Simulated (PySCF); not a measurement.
All values below come from PBE0-D3(BJ)/def2-TZVP (PySCF).

```python
import json, numpy as np
from pyscf import gto, dft
from fastk import lowrank_exchange
atoms = """
O      2.775266    -0.100844     0.607543
C      1.782334    -0.111794    -0.107896
C      0.457226     0.002020     0.369580
Si    -1.361786     0.088645     0.245234
H      1.888294    -0.215275    -1.208369
H     -1.810401     1.384686     0.811792
H     -1.939983    -1.034316     1.024102
H     -1.790950    -0.013122    -1.176201
"""
def scf(charge, spin, dm0=None):
    mol = gto.M(atom=atoms, basis='def2-tzvp', ecp={}, charge=charge, spin=spin, verbose=4, max_memory=1680)
    mf = dft.KS(mol, xc='pbe0').density_fit(auxbasis="def2-universal-jkfit")
    mf.disp = 'd3bj'
    mf.grids.level = 3
    mf.conv_tol = 1e-8
    mf.max_cycle = 60
    mf.kernel(dm0)
    if not mf.converged:
        mf = mf.newton().run(mf.mo_coeff, mf.mo_occ).undo_soscf()
    return mf
mf = scf(0, 2)
lowrank_exchange(mf)  # same exchange matrices as the stock routine, built faster for response steps
mo, _, stable, _ = mf.stability(return_status=True)
if not stable:
    mf.kernel(mf.make_rdm1(mo, mf.mo_occ))
e, occ = np.ravel(mf.mo_energy), np.ravel(mf.mo_occ)
ev = 27.211386245988
occupied, empty = np.sort(e[occ > 0]) * ev, np.sort(e[occ == 0]) * ev
print("highest occupied levels (eV):", np.round(occupied[-6:], 3))
print("lowest empty levels (eV):", np.round(empty[:6], 3))
res = dict(converged=bool(mf.converged), energy=mf.e_tot, dispersion=float(mf.get_dispersion()) if mf.do_disp() else 0.0, nlc=bool(mf.do_nlc()), nao=mf.mol.nao, cycles=mf.cycles,
           occupied=occupied[-8:].tolist(), empty=empty[:8].tolist(), dipole=mf.dip_moment().tolist(), s2=float(mf.spin_square()[0]),
           mulliken=mf.mulliken_pop(verbose=3)[1].tolist(), meta_lowdin=mf.mulliken_meta(verbose=3)[1].tolist())
res["spin_pop"] = mf.mulliken_spin_pop(verbose=3)[1].tolist()
json.dump(res, open("result.json", "w"))
```

Output (fastk is a local helper that only speeds up exchange builds; the second block of atomic charges is the meta-Löwdin one):

```
nuclear repulsion = 130.836566429186
number of shells = 62
number of NR pGTOs = 233
number of NR cGTOs = 154
basis = def2-tzvp
ecp = {}

******** <class 'pyscf.df.df_jk.DFUKS'> ********
method = DFUKS
initial guess = minao
damping factor = 0
level_shift factor = 0
DIIS = <class 'pyscf.scf.diis.CDIIS'>
diis_start_cycle = 1
diis_space = 8
diis_damp = 0
SCF conv_tol = 1e-08
SCF conv_tol_grad = None
SCF max_cycles = 60
direct_scf = False
number electrons alpha = 20  beta = 18
XC library pyscf.dft.libxc version 7.1.2
    S. Lehtola, C. Steigemann, M. J. T. Oliveira, and M. A. L. Marques,  SoftwareX 7, 1–5 (2018)
XC functionals = pbe0
    C. Adamo and V. Barone,  J. Chem. Phys. 110, 6158 (1999)
    M. Ernzerhof and G. E. Scuseria,  J. Chem. Phys. 110, 5029 (1999)
radial grids:
    Treutler-Ahlrichs [JCP 102, 346 (1995); DOI:10.1063/1.469408] (M4) radial grids

becke partition: Becke, JCP 88, 2547 (1988); DOI:10.1063/1.454033
grids dens level: 3
symmetrized grids: False
small_rho_cutoff = 0
tot grids = 100736
******** <class 'pyscf.df.df.DF'> ********
auxbasis = def2-universal-jkfit
Calc dispersion correction with DFTD3.
Parameters: xc=pbe0, version=d3bj, atm=False
init E= -443.200217846788
  alpha nocc = 20  HOMO = -0.204259919193255  LUMO = -0.0521219825127517
  beta  nocc = 18  HOMO = -0.341050196232708  LUMO = -0.249877253640264

WARN: HOMO -0.204259919193255 >= LUMO -0.249877253640264

cycle= 1 E= -442.828658970234  delta_E= 0.372  |g|= 0.555  |ddm|= 1.58
  alpha nocc = 20  HOMO = -0.103888032842839  LUMO = -0.0108008626028242
  beta  nocc = 18  HOMO = -0.158579707681655  LUMO = -0.141874765579669

WARN: HOMO -0.103888032842839 >= LUMO -0.141874765579669

cycle= 2 E= -441.383897781307  delta_E= 1.44  |g|= 1.71  |ddm|= 2.27
  alpha nocc = 20  HOMO = -0.241046894680474  LUMO = 0.0147370454509674
  beta  nocc = 18  HOMO = -0.266389839121196  LUMO = -0.141876782393098
  HOMO = -0.24104689468  LUMO = -0.141876782393  gap/eV = 2.69856
cycle= 3 E= -442.947023410319  delta_E= -1.56  |g|= 0.176  |ddm|= 2.11
  alpha nocc = 20  HOMO = -0.292325099713908  LUMO = 0.0138174896063905
  beta  nocc = 18  HOMO = -0.271786932062689  LUMO = -0.160827574991548
  HOMO = -0.271786932063  LUMO = -0.160827574992  gap/eV = 3.01936
cycle= 4 E= -442.963336718229  delta_E= -0.0163  |g|= 0.0972  |ddm|= 0.223
  alpha nocc = 20  HOMO = -0.283290806956935  LUMO = 0.0127977027727542
  beta  nocc = 18  HOMO = -0.278217306755209  LUMO = -0.141971667611917
  HOMO = -0.278217306755  LUMO = -0.141971667612  gap/eV = 3.70743
cycle= 5 E= -442.968500274886  delta_E= -0.00516  |g|= 0.0176  |ddm|= 0.0734
  alpha nocc = 20  HOMO = -0.283255485768915  LUMO = 0.0135633400707295
  beta  nocc = 18  HOMO = -0.282146518415338  LUMO = -0.139142187075021
  HOMO = -0.282146518415  LUMO = -0.139142187075  gap/eV = 3.89135
cycle= 6 E= -442.968837246045  delta_E= -0.000337  |g|= 0.00844  |ddm|= 0.023
  alpha nocc = 20  HOMO = -0.284240344204664  LUMO = 0.0120197937010134
  beta  nocc = 18  HOMO = -0.284631292358355  LUMO = -0.139101949923718
  HOMO = -0.284240344205  LUMO = -0.139101949924  gap/eV = 3.94942
cycle= 7 E= -442.968945906182  delta_E= -0.000109  |g|= 0.00467  |ddm|= 0.0186
  alpha nocc = 20  HOMO = -0.283390426281777  LUMO = 0.0125812580814437
  beta  nocc = 18  HOMO = -0.283584571550371  LUMO = -0.1377306762133
  HOMO = -0.283390426282  LUMO = -0.137730676213  gap/eV = 3.96360
cycle= 8 E= -442.96896940278  delta_E= -2.35e-05  |g|= 0.00224  |ddm|= 0.00593
  alpha nocc = 20  HOMO = -0.283522644291002  LUMO = 0.0123931224082805
  beta  nocc = 18  HOMO = -0.283791647139644  LUMO = -0.137805121153753
  HOMO = -0.283522644291  LUMO = -0.137805121154  gap/eV = 3.96518
cycle= 9 E= -442.968976578511  delta_E= -7.18e-06  |g|= 0.000895  |ddm|= 0.00436
  alpha nocc = 20  HOMO = -0.283434646721211  LUMO = 0.0123961494217775
  beta  nocc = 18  HOMO = -0.283810938866822  LUMO = -0.137761603011951
  HOMO = -0.283434646721  LUMO = -0.137761603012  gap/eV = 3.96397
cycle= 10 E= -442.968977810065  delta_E= -1.23e-06  |g|= 0.000256  |ddm|= 0.0019
  alpha nocc = 20  HOMO = -0.283410407800311  LUMO = 0.012416441946441
  beta  nocc = 18  HOMO = -0.28381097786388  LUMO = -0.137755738317108
  HOMO = -0.2834104078  LUMO = -0.137755738317  gap/eV = 3.96347
cycle= 11 E= -442.968977909389  delta_E= -9.93e-08  |g|= 7.56e-05  |ddm|= 0.000633
  alpha nocc = 20  HOMO = -0.283424432748926  LUMO = 0.0124184482144756
  beta  nocc = 18  HOMO = -0.283798316084464  LUMO = -0.137765651492595
  HOMO = -0.283424432749  LUMO = -0.137765651493  gap/eV = 3.96358
cycle= 12 E= -442.96897791134  delta_E= -1.95e-09  |g|= 7.07e-05  |ddm|= 0.000155
  alpha nocc = 20  HOMO = -0.283410123421446  LUMO = 0.012418815060236
  beta  nocc = 18  HOMO = -0.283825524038633  LUMO = -0.137763290811346
  HOMO = -0.283410123421  LUMO = -0.137763290811  gap/eV = 3.96325
Extra cycle  E= -442.968977906668  delta_E= 4.67e-09  |g|= 0.000139  |ddm|= 0.000168
converged SCF energy = -442.968977906668  <S^2> = 2.0288892  2S+1 = 3.019198
uhf_internal: lowest eigs of H = [0.09208637 0.2325356  0.26961473]
<class 'pyscf.df.df_jk.DFUKS'> wavefunction is stable in the internal stability analysis
highest occupied levels (eV): [-10.345 -10.34   -8.109  -8.055  -7.723  -7.712]
lowest empty levels (eV): [-3.749 -2.723 -0.393  0.338  0.358  0.506]
Calc dispersion correction with DFTD3.
Parameters: xc=pbe0, version=d3bj, atm=False
Dipole moment(X, Y, Z, Debye): -2.70405,  0.01805, -1.42018
 ** Mulliken atomic charges   ( Nelec_alpha | Nelec_beta ) **
charge of  0O =     -0.25798  (     4.30269      3.95529 )
charge of  1C =      0.04207  (     2.89687      3.06106 )
charge of  2C =     -0.04261  (     3.85578      2.18683 )
charge of  3Si =      0.16963  (     6.91154      6.91883 )
charge of  4H =      0.08950  (     0.47334      0.43715 )
charge of  5H =      0.00251  (     0.51438      0.48311 )
charge of  6H =      0.00250  (     0.51441      0.48309 )
charge of  7H =     -0.00563  (     0.53099      0.47464 )
 ** Mulliken pop alpha/beta on meta-lowdin orthogonal AOs **
 ** Mulliken atomic charges   ( Nelec_alpha | Nelec_beta ) **
charge of  0O =     -0.36085  (     4.35748      4.00337 )
charge of  1C =      0.21461  (     2.81645      2.96894 )
charge of  2C =     -0.19773  (     3.94165      2.25608 )
charge of  3Si =      0.47756  (     6.73231      6.79014 )
charge of  4H =      0.09060  (     0.47315      0.43625 )
charge of  5H =     -0.07153  (     0.55395      0.51758 )
charge of  6H =     -0.07153  (     0.55397      0.51756 )
charge of  7H =     -0.08113  (     0.57104      0.51009 )
 ** Mulliken Spin Density (per atom)  **
spin density of  0 O =      0.34741
spin density of  1 C =     -0.16419
spin density of  2 C =      1.66894
spin density of  3 Si =     -0.00729
spin density of  4 H =      0.03619
spin density of  5 H =      0.03128
spin density of  6 H =      0.03132
spin density of  7 H =      0.05634
```

Cost: about 100 core-seconds (a rough figure).
